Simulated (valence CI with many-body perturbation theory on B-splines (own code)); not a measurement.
# Es⁷⁷⁺ in three bases

Calculated by valence CI with perturbative core correlation (CI+MBPT): four valence electrons over a frozen Dirac-Fock core [Ar], radial functions for each j: 7 s, 7 p, 8 d, 6 f, 4 g, 1 h, with the one-electron correlation potential Σ1, the two-electron term Σ2, the three-electron term Σ3, Breit, model QED; selected CI, second order for the rest, scaled by the run's own slope (own B-spline code, finite nucleus).

No measured spectrum was set against this ion. As an estimate, large intervals hold to a few tenths of a per cent, small ones and those within an open d or f shell to about a per cent. Only levels of the ground parity were solved; by the run's estimate the other parity begins above the list, which can be wrong where configurations are misplaced.

The reference run has the lowest level (3d3/2^4) J=0 and an ionisation energy of 10398.4 eV. Its largest variational space holds 9921 state functions.

Levels are named by their leading jj configuration (3d3/2^4 stands for four electrons in 3d with j = 3/2), which in mixed levels can hold well under half, so a name can repeat and another be missing.

Changed runs:
A. basis 6 s, 6 p, 5 d, 5 f, 1 g
B. basis 5 s, 5 p, 4 d, 4 f

Excitation energies of the reference run in cm⁻¹, and shifts in cm⁻¹:

| Level | Reference | A | B |
| --- | --- | --- | --- |
| (3d3/2^3 3d5/2) J=1 | 2200230 | -242 | -412 |
| (3d3/2^3 3d5/2) J=4 | 2318940 | +57 | +347 |
| (3d3/2^3 3d5/2) J=2 | 2386260 | -3.9 | +532 |
| (3d3/2^3 3d5/2) J=3 | 2418960 | +18 | +576 |
| Ionisation energy (eV) | 10398.4 | -0.077 | -0.13 |

Cost: 3 timed runs behind this took 10 to 16 s of wall time each, on one thread of Arm Neoverse V2. The hosts were shared with other jobs.
